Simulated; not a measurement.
A nudged elastic band was laid between two geometries of AlH₈NOSi₂ (13 atoms, charge 0, multiplicity 1).

All numbers below come from RKS B3LYP-D4/def2-SVP.

```
movable images  : 5
climbing image  : yes
spring          : 5.0 eV/Å²
optimiser       : quadratic models (default)
start path      : through a guess of the saddle point
force threshold : 0.05 eV/Å
iteration limit : 60
end points      : relaxed
```

Image 0:

```xyz
13
Properties=species:S:1:pos:R:3
O -2.103 0.432 2.216
Si -1.565 0.975 0.730
N 0.012 0.348 0.399
Si 0.466 -1.087 -0.521
Al 2.622 -0.683 -1.639
H -2.778 0.960 2.659
H -1.526 2.471 0.762
H -2.449 0.506 -0.372
H 0.765 0.765 0.943
H -0.636 -1.327 -1.505
H 0.528 -2.330 0.324
H 3.100 -1.519 -2.906
H 3.585 0.455 -1.076
```

Image 6:

```xyz
13
Properties=species:S:1:pos:R:3
O -2.092 0.443 2.227
Si -1.568 0.971 0.731
N 0.007 0.341 0.395
Si 0.462 -1.089 -0.531
Al 2.626 -0.679 -1.633
H -2.763 0.976 2.670
H -1.532 2.467 0.747
H -2.459 0.489 -0.360
H 0.762 0.757 0.939
H -0.634 -1.322 -1.523
H 0.517 -2.337 0.307
H 3.584 0.457 -1.055
H 3.113 -1.509 -2.900
```

Question: Which bonds break or form, and what moves?

Answer: No bond is made or broken. The dihedral N3–Si4–Al5–H12 goes from -159 to 21°. The two ends are copies of one structure, up to a mirror image or an exchange of like atoms.

Question: Give the energies along the band, and the barrier.

Answer: It converged. The highest image is number 3 of 0 to 6, 4.9 kJ/mol above the ends, which have the same energy within 2 meV. A vibrational analysis at the climbing image gives one clearly imaginary mode, 79i cm⁻¹: a first-order saddle point.

```json
{"image": "0", "path coordinate (Å)": "0.00", "energy (kJ/mol)": "0.0", "dihedral N3–Si4–Al5–H12 (°)": "-159"}
{"image": "1", "path coordinate (Å)": "1.25", "energy (kJ/mol)": "1.5", "dihedral N3–Si4–Al5–H12 (°)": "-123"}
{"image": "2", "path coordinate (Å)": "2.49", "energy (kJ/mol)": "2.0", "dihedral N3–Si4–Al5–H12 (°)": "-90"}
{"image": "3", "path coordinate (Å)": "3.74", "energy (kJ/mol)": "4.9", "dihedral N3–Si4–Al5–H12 (°)": "-65"}
{"image": "4", "path coordinate (Å)": "4.76", "energy (kJ/mol)": "3.8", "dihedral N3–Si4–Al5–H12 (°)": "-35"}
{"image": "5", "path coordinate (Å)": "5.79", "energy (kJ/mol)": "1.2", "dihedral N3–Si4–Al5–H12 (°)": "-5"}
{"image": "6", "path coordinate (Å)": "6.82", "energy (kJ/mol)": "0.0", "dihedral N3–Si4–Al5–H12 (°)": "21"}
```

Question: What is the geometry of the highest image?

Answer: 
```xyz
13
Properties=species:S:1:pos:R:3:forces:R:3
O -2.290 0.529 2.050 0.00 -0.01 0.01
Si -1.496 0.980 0.651 0.00 0.00 0.00
N 0.052 0.212 0.577 0.00 0.00 0.00
Si 0.552 -1.211 -0.345 -0.01 0.01 0.00
Al 2.515 -0.600 -1.713 0.01 0.00 0.01
H -2.934 1.149 2.411 0.00 0.00 -0.01
H -1.345 2.468 0.665 0.00 0.00 0.00
H -2.238 0.550 -0.566 0.00 0.00 0.00
H 0.723 0.533 1.274 0.00 0.00 0.00
H -0.606 -1.559 -1.226 -0.01 0.00 0.00
H 0.777 -2.392 0.553 0.01 0.00 0.00
H 2.333 0.476 -2.871 -0.01 0.00 0.00
H 3.979 -1.169 -1.448 0.00 0.00 0.00
```

Question: What are the harmonic wavenumbers there?

Answer: 79i, 29, 32, 105, 145, 207, 276, 313, 388, 433, 512, 548, 588, 674, 731, 773, 808, 834, 853, 860, 932, 945, 966, 992, 1202, 1899, 1908, 2157, 2182, 2190, 2231, 3558, 3873 cm⁻¹.

Time of the run: 4.7 min on 2 threads of Intel(R) Xeon(R) 6975P-C (Granite Rapids), on a shared host, peak memory 0.32 GiB.
